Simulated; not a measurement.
Someone meant to run CAM-B3LYP/STO-3G on C6H7, doublet, geometry from GFN2-xTB.

Here is a job for the program.
Input:
```yaml
crystal:
  periodic: [false, false, false]
  atoms:
    - {symbol: C, position_ang: [-0.01813797, -1.39878154, -0.19521506]}
    - {symbol: C, position_ang: [1.18598868, -0.88585190, -0.22379431]}
    - {symbol: C, position_ang: [1.29500822, 0.58193667, -0.19074864]}
    - {symbol: C, position_ang: [0.23653616, 1.32016165, 0.12562183]}
    - {symbol: C, position_ang: [-1.06969291, 0.70173312, 0.53224046]}
    - {symbol: C, position_ang: [-1.29073376, -0.67188561, -0.14280019]}
    - {symbol: H, position_ang: [2.09280140, -1.46457223, -0.29379106]}
    - {symbol: H, position_ang: [2.24820824, 1.01715164, -0.45123023]}
    - {symbol: H, position_ang: [0.29729860, 2.39877404, 0.16236090]}
    - {symbol: H, position_ang: [-1.90332260, 1.36213403, 0.28584194]}
    - {symbol: H, position_ang: [-1.06060451, 0.57437613, 1.62147787]}
    - {symbol: H, position_ang: [-1.65828887, -0.54390825, -1.16801336]}
    - {symbol: H, position_ang: [-2.04990288, -1.22782979, 0.41152943]}
basis:
  gaussian:
    orbitals: STO-3G
hamiltonian:
  xc: cam_b3lyp
```

It wrote (shortened):

```
Functional definition: CAM-B3LYP
524 factors; integrals over basis functions are off by at most 4.2e-5 eV
195 factors; integrals over basis functions are off by at most 2.8e-6 eV
mean field evaluation 1: about -6250.9656 eV, gradient 1.0e1 eV
mean field evaluation 2: about -6250.8762 eV, gradient 1.0e1 eV
mean field evaluation 4: about -6251.5492 eV, gradient 1.7e0 eV
mean field evaluation 8: about -6251.5611 eV, gradient 8.0e-2 eV
mean field evaluation 16: about -5886.6811 eV, gradient 1.8e2 eV
mean field -6251.56116276 eV, -229.7406352711 hartree, gradient 6.8e-5 eV, S^2 0.750000; 0 other end points of the search recorded, 0 dependent functions left out
reference -6251.56126110 eV, -229.7406388850 hartree; 22, 21 occupied and 15, 16 virtual orbitals, 524 factors
Total energy: -6251.56126110 eV, -229.7406388850 hartree
```

**Question.** Find the mistake and give the fix.

**Answer.** The magnetization block was left out for an open shell. The run ends without an error, but with the result of another method (restricted open-shell): -229.74064 Eh against -229.74228 Eh for the correct input (1.03 kcal/mol). Signs: <S^2> 0.75 in place of 0.79. Mend: spin_polarized with the unpaired electrons.
```diff
   xc: cam_b3lyp
+magnetization: {spin_polarized: true, initial_magnetization: 1}
```
